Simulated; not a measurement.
Species: Cm. Configuration: [Hg] 5f7 6p5 6d1 7s2 7p1 (not the ground configuration). All-electron calculation, scalar-relativistic Kohn-Sham, OLYP, spin-unpolarised, spherical densities, point nucleus. Program: a radial shooting solver on a logarithmic mesh with Libxc functionals.

Normalised radial functions P(r) = r R(r), r in bohr:

r	6s	5f
0.0005249	0.0532	0.0000
0.0007287	0.0656	0.0000
0.00102	0.0803	0.0000
0.001416	0.0965	0.0000
0.001981	0.1138	0.0000
0.00275	0.1295	0.0000
0.003848	0.1406	0.0000
0.005342	0.1406	0.0000
0.007475	0.1211	0.0001
0.01038	0.0744	0.0002
0.01452	-0.0067	0.0007
0.02016	-0.1080	0.0020
0.02821	-0.1954	0.0063
0.03916	-0.1964	0.0180
0.05436	-0.0556	0.0472
0.07606	0.1865	0.1135
0.1056	0.2923	0.2317
0.1478	0.0350	0.3944
0.2051	-0.3586	0.5047
0.287	-0.2603	0.4037
0.3984	0.3617	0.0049
0.5575	0.5318	-0.5619
0.774	-0.2345	-0.9394
1.083	-0.9905	-0.9426
1.503	-0.9148	-0.6829
2.104	-0.4098	-0.3677
2.921	-0.0954	-0.1518
4.054	-0.0104	-0.0466
5.673	-0.0004	-0.0089
7.876	0.0000	-0.0010
11.02	0.0000	0.0000
15.3	0.0000	0.0000

6s: eigenvalue -61.290 eV, 5 radial nodes at r = 0.0142, 0.0590, 0.152, 0.333, 0.715 bohr, <r> = 1.33 bohr, 90 % of the charge inside 1.89 bohr. 5f: eigenvalue -12.069 eV, 1 radial node at r = 0.400 bohr, <r> = 1.19 bohr, 90 % of the charge inside 1.89 bohr.

Run time: the calculation behind this took 0.24 s (wall time) on one thread (processor not recorded).
